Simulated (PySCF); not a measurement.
AlClF2H2S, neutral, multiplicity 1. Atoms are numbered in the order given.

```xyz
7

Al     0.5902     0.0813     0.1375
F      1.7601    -0.6747    -0.7654
F      0.6810    -0.0747     1.7946
Cl    -0.2664     1.8477    -0.6157
S     -1.3422    -1.4736    -0.1088
H     -1.3861    -1.6739     1.2293
H     -2.2511    -0.4720    -0.0721
```
Charge 0, spin multiplicity 1.

Geometry optimised at PBE0-D3(BJ)/def2-SVP. The structure was generated by enumeration; whether it is a known compound was not checked.

All values below come from B3LYP/def2-TZVP (PySCF).

Computed frontier levels, gap, dipole moment and polarisability:
The highest occupied level is -8.86 eV and the lowest empty level comes out as -1.44 eV. The orbital gap is 7.43 eV and the dipole moment comes out as 4.72 D. The quadrupole, principal values (traceless, Buckingham form, about the centre of nuclear charge) comes out as -6.63, -3.88, 10.51 D·Å and the mean static polarisability is 51.7 bohr³ (7.66 Å³). The polarisability, principal values comes out as 45.1, 51.0, 59.0 bohr³.
